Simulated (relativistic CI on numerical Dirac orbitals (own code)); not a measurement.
**Sensitivity of the levels of Sg⁸¹⁺ to α and to the nuclear radius**

Calculated at this level of theory: Dirac-Coulomb-Breit CI, KLI orbitals optimised for each configuration, derivatives by finite differences, unscaled Slater integrals, QED left out (own radial code, finite nucleus).

Configuration list (outside the closed core [Ne]): 3s2 3p6 3d7, 3s2 3p5 3d8, 3s2 3p4 3d9, 3s 3p6 3d8, 3p6 3d9, 3s 3p5 3d9, 3s2 3p6 3d6 4s, 3s2 3p6 3d6 4p. Levels of other configurations are missing.

With x = (α/α₀)² − 1 an excitation energy changes as ω = ω₀ + qx; K = 2q/ω₀ is the relative enhancement. Terms are leading LS components, so labels can repeat. The field-shift factor is F = δν/δ⟨r²⟩ for the transition from the lowest level.

Lowest level 3s2 3p6 3d7 4F_9/2.

| Level | ω₀ (cm⁻¹) | q (cm⁻¹) | K | F (GHz/fm²) |
| --- | --- | --- | --- | --- |
| 3s2 3p6 3d7 2P_3/2 | 181041 | 34500 | 0.381 | 2.17 |
| 3s2 3p6 3d7 2D_5/2 | 289490 | 46440 | 0.321 | 13.1 |
| 3s2 3p6 3d7 4F_7/2 | 3000806 | 3.182e+06 | 2.12 | 562 |
| 3s2 3p6 3d7 4F_9/2 | 3064695 | 3.153e+06 | 2.06 | 562 |
| 3s2 3p6 3d7 4P_3/2 | 3140749 | 3.204e+06 | 2.04 | 567 |
| 3s2 3p6 3d7 2H_11/2 | 3162899 | 3.133e+06 | 1.98 | 566 |
| 3s2 3p6 3d7 4P_5/2 | 3172117 | 3.201e+06 | 2.02 | 566 |
| 3s2 3p6 3d7 2P_1/2 | 3177340 | 3.196e+06 | 2.01 | 561 |
| 3s2 3p6 3d7 2F_7/2 | 3284595 | 3.176e+06 | 1.93 | 568 |
| 3s2 3p6 3d7 2F_5/2 | 3331359 | 3.185e+06 | 1.91 | 570 |
| 3s2 3p6 3d7 2D_3/2 | 3589381 | 3.215e+06 | 1.79 | 584 |
| 3s2 3p6 3d7 4F_5/2 | 6083205 | 6.363e+06 | 2.09 | 1120 |
| 3s2 3p6 3d7 4P_3/2 | 6149061 | 6.376e+06 | 2.07 | 1120 |

At this charge energies of transitions that change n are usually good to better than 1 %, and those within a shell (Δn = 0) to a few per cent.
